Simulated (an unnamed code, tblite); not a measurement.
Cost and result up the ladder for W(C6H5NMe2)(CO)3 (C11H11NO3W) (27 atoms). Charge 0, multiplicity 1. Geometry: PBE-D4/def2-SVP.

Cartesian coordinates in Å:
```
W 0.9930 0.9247 0.7898
C -0.5987 -0.7930 -0.0850
N -1.1947 -0.8955 -1.3183
C -2.3547 -0.0707 -1.6222
C -0.4136 -1.3964 -2.4402
C -1.2069 -0.0309 0.9828
C -0.5967 0.0322 2.2719
C 0.6214 -0.6539 2.5549
C 1.2809 -1.3061 1.4743
C 0.6901 -1.3878 0.1749
H -3.1642 -0.2341 -0.8836
H -2.1079 1.0153 -1.6473
H -2.7504 -0.3600 -2.6124
H -1.0551 -1.4282 -3.3390
H -0.0554 -2.4286 -2.2511
H 0.4660 -0.7494 -2.6610
H -2.1478 0.5041 0.8208
H -1.0985 0.6055 3.0641
H 1.0754 -0.6122 3.5531
H 2.2564 -1.7853 1.6388
H 1.2306 -1.9190 -0.6146
C 0.7735 1.7968 -0.9727
O 0.5524 2.2140 -2.0494
C 2.9529 1.2048 0.6720
O 4.1185 1.3192 0.6226
C 0.9055 2.7026 1.6603
O 0.8281 3.7319 2.2165
```

The unnamed code on 2 threads of AMD EPYC 7R13 on a shared host and a share (18 GiB) of an NVIDIA H100 80GB HBM3; xTB runs through tblite. Times are rough, summed over both states, and most runs start from the orbitals of an earlier one. PBE-QIDH/def2-TZVP serves as the yardstick here, not as an exact answer. The other state is a triplet at its own geometry.

In the def2 sets W takes a core potential; there is no spin–orbit coupling. The xTB rows come from tblite. B3LYP takes the VWN-RPA correlation. Correlated methods freeze 15 core orbitals; core or outer-core shells of W are correlated, in sets that lack core-valence functions. Single mean-field runs in def2-TZVP are fitted with def2-universal-jkfit.

Second-order perturbation terms are unreliable where d shells bring near-degenerate states, and here MP2/def2-TZVP lies more than 0.4 eV from the median of the functionals without such a term.

Correlated methods converge slowly with the basis.

xTB has no spin-polarisation term.

| level | functions | wall time | triplet − singlet (eV) | difference from PBE-QIDH/def2-TZVP (eV) | remarks |
| --- | --- | --- | --- | --- | --- |
| GFN1-xTB | 91 | – | 2.69 | 0.08 | – |
| GFN2-xTB | 80 | – | 2.45 | -0.15 | – |
| PBE0-D4/def2-TZVP | 571 | 9.4 s | 2.32 | -0.29 | – |
| PBE-D4/def2-TZVP | 571 | 11 s | 2.30 | -0.31 | – |
| B3LYP-D4/def2-TZVP | 571 | 14 s | 2.23 | -0.38 | – |
| r2SCAN0-D4/def2-TZVP | 571 | 15 s | 2.26 | -0.34 | – |
| r2SCAN-D4/def2-TZVP (with forces) | 571 | 18 s | 2.28 | -0.33 | – |
| MP2/def2-TZVP | 571 | 19 s | 3.34 | 0.74 | spin-contaminated (⟨S²⟩ 2.13) (triplet), test for broken spin undecided (singlet) |
| PBE-QIDH/def2-TZVP (with forces) | 571 | 24 s | 2.61 | 0.00 | test for broken spin undecided (singlet) |
| RPA@PBE/def2-TZVP | 571 | 28 s | 2.31 | -0.30 | – |
